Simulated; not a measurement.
Born–Oppenheimer molecular dynamics of CH₆Al₂Cl₂O (12 atoms, charge 0, multiplicity 1). It starts from a rough guess of a transition structure, not a stationary point.

These are results of an electronic-structure code, UKS PBE0/STO-3G, not measurements.

* ensemble: NVE (velocity Verlet)
* time step: 0.5 fs
* steps asked: 150
* starting velocities drawn for: 300 K
* seed: 230059

Frames 5 fs apart, positions in Å, forces in eV/Å.

Velocities at 5.0 fs (Å/ps):

```
Al 10.60 5.55 -0.53
O -7.67 9.82 -1.69
C 0.92 0.80 7.77
Cl -2.60 -1.47 -0.54
Al -3.56 -8.78 -2.28
Cl 1.33 -1.67 0.58
H -15.96 -5.91 -14.08
H -21.76 2.58 8.27
H -23.73 28.37 -4.67
H 11.24 -8.91 6.24
H 11.72 -0.03 19.35
H 5.04 15.24 -7.26
```

```xyz
12
Properties=species:S:1:pos:R:3:forces:R:3 time_fs=5.0 energy_less_start_eV=-0.323 T=550
Al -0.948 -0.805 0.586 4.42 3.36 -1.40
O 1.157 -0.480 0.724 -2.13 1.72 -0.45
C -1.224 -0.815 -1.359 1.49 0.78 1.02
Cl -1.579 -1.776 2.251 -0.44 -0.71 0.75
Al 1.481 1.608 0.487 -2.84 -4.53 1.89
Cl -1.027 1.718 1.176 2.38 -2.42 -1.17
H 1.488 1.921 -0.911 -0.09 0.31 -1.52
H 2.345 2.094 1.546 0.52 0.37 0.83
H 1.893 -1.226 0.912 -1.95 1.99 -0.36
H -0.559 -1.567 -1.833 -1.29 -0.40 0.13
H -0.682 0.093 -1.676 -0.47 0.25 0.22
H -2.247 -0.708 -1.755 0.40 -0.73 0.06
12
Properties=species:S:1:pos:R:3:forces:R:3 time_fs=10.0 energy_less_start_eV=-1.798 T=1688
Al -0.877 -0.763 0.579 2.82 2.67 0.41
O 1.089 -0.405 0.709 -3.64 3.24 -0.91
C -1.204 -0.805 -1.312 0.71 0.64 0.89
Cl -1.593 -1.785 2.250 0.13 -0.08 -0.26
Al 1.452 1.546 0.481 -2.09 -2.20 0.39
Cl -1.012 1.702 1.175 2.14 -2.34 -1.14
H 1.405 1.900 -1.040 0.13 -0.37 1.40
H 2.271 2.128 1.638 -0.37 -0.42 -0.71
H 1.775 -1.084 0.907 0.51 -0.54 0.29
H -0.657 -1.620 -1.778 0.03 -0.36 -0.23
H -0.668 0.114 -1.575 0.04 0.00 -0.52
H -2.185 -0.714 -1.770 -0.39 -0.25 0.40
12
Properties=species:S:1:pos:R:3:forces:R:3 time_fs=15.0 energy_less_start_eV=-2.888 T=2530
Al -0.782 -0.698 0.577 -0.47 1.56 2.05
O 0.976 -0.290 0.683 -0.33 0.05 0.01
C -1.169 -0.787 -1.253 -0.43 -0.97 -1.05
Cl -1.606 -1.794 2.247 0.80 0.60 -1.23
Al 1.402 1.464 0.480 -2.21 -0.06 1.17
Cl -0.983 1.669 1.166 1.59 -1.85 -0.98
H 1.350 1.816 -0.949 0.20 0.06 -0.45
H 2.148 2.087 1.614 0.25 -0.25 -0.11
H 1.666 -0.962 0.932 0.01 -0.08 0.10
H -0.784 -1.711 -1.744 0.63 0.92 0.36
H -0.656 0.126 -1.590 0.06 -0.52 -0.79
H -2.183 -0.774 -1.679 -0.09 0.53 0.91
12
Properties=species:S:1:pos:R:3:forces:R:3 time_fs=20.0 energy_less_start_eV=-2.316 T=2089
Al -0.693 -0.619 0.590 -6.58 -0.70 1.89
O 0.861 -0.176 0.657 6.47 -6.01 2.25
C -1.140 -0.780 -1.208 -0.33 0.43 -0.72
Cl -1.614 -1.800 2.236 1.29 1.09 -1.73
Al 1.334 1.384 0.488 -0.73 5.08 -0.37
Cl -0.944 1.625 1.151 0.49 -0.59 -0.53
H 1.343 1.742 -0.937 0.21 0.15 -0.52
H 2.086 1.996 1.577 0.72 0.03 0.59
H 1.566 -0.861 0.994 -1.40 1.37 -0.77
H -0.768 -1.679 -1.667 0.15 -0.85 -0.22
H -0.642 0.034 -1.763 -0.40 -0.08 0.19
H -2.215 -0.735 -1.409 0.11 0.08 -0.05
12
Properties=species:S:1:pos:R:3:forces:R:3 time_fs=25.0 energy_less_start_eV=-0.779 T=905
Al -0.662 -0.547 0.621 -10.20 -3.10 0.75
O 0.822 -0.134 0.656 5.25 -5.17 0.88
C -1.118 -0.773 -1.181 -0.08 -1.04 -0.49
Cl -1.613 -1.799 2.213 1.39 1.30 -1.74
Al 1.261 1.350 0.494 2.91 10.03 -1.65
Cl -0.901 1.577 1.132 -1.01 1.35 0.19
H 1.379 1.697 -1.016 -0.05 -0.13 1.30
H 2.154 1.888 1.627 -0.48 -0.51 -0.77
H 1.438 -0.728 1.006 3.38 -3.10 1.51
H -0.750 -1.746 -1.589 -1.09 0.36 0.51
H -0.707 -0.068 -1.911 -0.19 0.55 0.54
H -2.214 -0.680 -1.148 0.17 -0.55 -1.04
12
Properties=species:S:1:pos:R:3:forces:R:3 time_fs=30.0 energy_less_start_eV=-2.051 T=1884
Al -0.714 -0.501 0.658 -4.47 -3.74 -0.07
O 0.885 -0.193 0.684 5.63 -6.65 2.40
C -1.101 -0.780 -1.160 -1.97 -0.04 0.66
Cl -1.603 -1.788 2.179 0.91 1.05 -1.19
Al 1.211 1.396 0.488 2.39 4.08 0.30
Cl -0.866 1.538 1.115 -2.04 3.09 0.86
H 1.411 1.649 -0.902 -0.02 0.75 -1.63
H 2.158 1.702 1.559 0.41 0.67 0.57
H 1.585 -0.830 1.094 -1.38 1.31 -0.98
H -0.916 -1.804 -1.445 0.50 -0.41 -0.49
H -0.809 -0.070 -1.938 0.44 -0.12 0.28
H -2.192 -0.732 -1.107 -0.39 0.01 -0.70
12
Properties=species:S:1:pos:R:3:forces:R:3 time_fs=35.0 energy_less_start_eV=-2.504 T=2233
Al -0.806 -0.488 0.694 2.21 -3.73 -0.88
O 1.011 -0.329 0.735 -1.51 0.54 -0.35
C -1.124 -0.795 -1.130 -3.10 -1.24 -0.11
Cl -1.587 -1.771 2.138 0.00 0.14 0.07
Al 1.185 1.480 0.480 3.87 -1.63 -0.66
Cl -0.843 1.520 1.103 -2.28 3.69 1.26
H 1.419 1.740 -1.010 -0.52 0.23 0.86
H 2.214 1.649 1.569 -0.36 0.95 -0.12
H 1.719 -0.904 1.133 -0.31 0.12 0.08
H -0.995 -1.872 -1.377 1.06 0.87 -0.28
H -0.811 -0.088 -1.901 0.75 -0.38 0.10
H -2.230 -0.782 -1.225 0.19 0.46 0.02
12
Properties=species:S:1:pos:R:3:forces:R:3 time_fs=40.0 energy_less_start_eV=-1.802 T=1691
Al -0.881 -0.508 0.723 4.96 -2.03 -2.21
O 1.117 -0.460 0.781 -4.71 4.33 -2.15
C -1.200 -0.828 -1.102 0.03 0.33 -0.91
Cl -1.571 -1.754 2.097 -1.08 -1.48 2.06
Al 1.191 1.552 0.469 3.70 -3.66 0.33
Cl -0.836 1.526 1.099 -1.93 2.86 1.20
H 1.322 1.895 -0.999 -0.31 -0.02 0.51
H 2.205 1.812 1.570 -0.57 0.64 -0.35
H 1.818 -0.989 1.209 0.49 -0.55 0.91
H -0.858 -1.823 -1.379 -0.22 -0.44 0.16
H -0.662 -0.183 -1.820 -0.18 0.18 0.60
H -2.256 -0.749 -1.359 -0.19 -0.16 -0.13
12
Properties=species:S:1:pos:R:3:forces:R:3 time_fs=45.0 energy_less_start_eV=-0.894 T=992
Al -0.914 -0.544 0.731 5.21 0.64 -3.37
O 1.165 -0.536 0.801 -1.87 2.82 -0.59
C -1.278 -0.860 -1.091 1.98 -0.09 -0.55
Cl -1.562 -1.746 2.070 -1.85 -2.99 3.89
Al 1.229 1.592 0.462 1.47 -3.90 1.28
Cl -0.842 1.550 1.104 -1.26 1.33 0.88
H 1.151 2.058 -0.913 0.08 -0.04 -1.03
H 2.092 2.133 1.518 0.34 0.27 0.45
H 1.866 -1.071 1.410 -2.37 1.75 -1.12
H -0.782 -1.819 -1.344 -1.35 -0.25 0.22
H -0.546 -0.231 -1.625 -0.85 0.73 -0.18
H -2.287 -0.740 -1.512 0.50 -0.27 0.13
12
Properties=species:S:1:pos:R:3:forces:R:3 time_fs=50.0 energy_less_start_eV=-0.895 T=993
Al -0.901 -0.576 0.711 4.32 1.92 -2.67
O 1.168 -0.557 0.799 -4.54 5.04 -4.00
C -1.321 -0.889 -1.089 1.17 0.55 0.22
Cl -1.566 -1.758 2.069 -1.63 -2.83 3.84
Al 1.280 1.600 0.464 0.23 -1.36 0.34
Cl -0.856 1.585 1.115 -0.59 0.04 0.54
H 1.012 2.174 -0.971 0.72 -1.18 1.05
H 2.014 2.482 1.513 -0.26 -1.21 -0.70
H 1.628 -0.947 1.555 0.85 -0.62 2.44
H -0.955 -1.896 -1.278 0.32 -0.12 -0.50
H -0.604 -0.151 -1.477 -0.08 -0.53 -1.12
H -2.250 -0.780 -1.636 -0.50 0.30 0.54
12
Properties=species:S:1:pos:R:3:forces:R:3 time_fs=55.0 energy_less_start_eV=-1.644 T=1571
Al -0.850 -0.592 0.668 2.36 1.62 -0.53
O 1.121 -0.518 0.767 -1.45 2.57 2.46
C -1.341 -0.912 -1.088 0.04 0.14 -1.34
Cl -1.580 -1.788 2.092 -0.59 -1.17 1.92
Al 1.334 1.593 0.470 -1.64 -2.28 1.15
Cl -0.874 1.619 1.129 -0.03 -0.69 0.22
H 1.021 2.051 -0.878 0.45 -0.49 -1.21
H 1.913 2.592 1.400 0.73 -0.54 0.53
H 1.326 -0.745 1.825 -0.55 0.94 -3.21
H -1.089 -1.965 -1.309 0.62 0.64 -0.36
H -0.684 -0.172 -1.572 0.35 -0.95 -0.80
H -2.293 -0.765 -1.617 -0.29 0.23 1.16
12
Properties=species:S:1:pos:R:3:forces:R:3 time_fs=60.0 energy_less_start_eV=-2.553 T=2273
Al -0.778 -0.595 0.620 -0.26 0.52 0.18
O 1.047 -0.435 0.749 -0.50 2.92 -1.32
C -1.357 -0.930 -1.111 0.79 0.38 -1.88
Cl -1.598 -1.827 2.129 0.50 0.48 -0.12
Al 1.373 1.567 0.484 -2.49 -1.79 -0.91
Cl -0.893 1.649 1.144 0.55 -0.97 -0.16
H 1.151 1.790 -0.987 0.52 -0.32 0.18
H 1.964 2.568 1.391 0.69 -0.37 0.60
H 0.972 -0.403 1.727 1.04 -0.43 2.48
H -1.108 -1.945 -1.420 -0.62 -0.59 0.35
H -0.714 -0.383 -1.831 -0.58 0.40 0.42
H -2.405 -0.702 -1.360 0.36 -0.23 0.19
```

Of the whole run (75 fs, mean temperature of the second half 1581 K): The conserved energy stayed within 0.48 meV per atom of its start (net change -0.28 meV per atom), so the integration is sound. The system heated up, since it started high on the potential surface and ran downhill. A run of 0.075 ps of so small a system gives no equilibrium averages. The orbitals stay closed-shell, which can raise the energy where a bond breaks towards radicals; this wasn't checked here. Limits of this set-up: minimal basis.

Time of the run: 16 min on 1 thread of Arm Neoverse V1, on a shared host, peak memory 0.21 GiB.
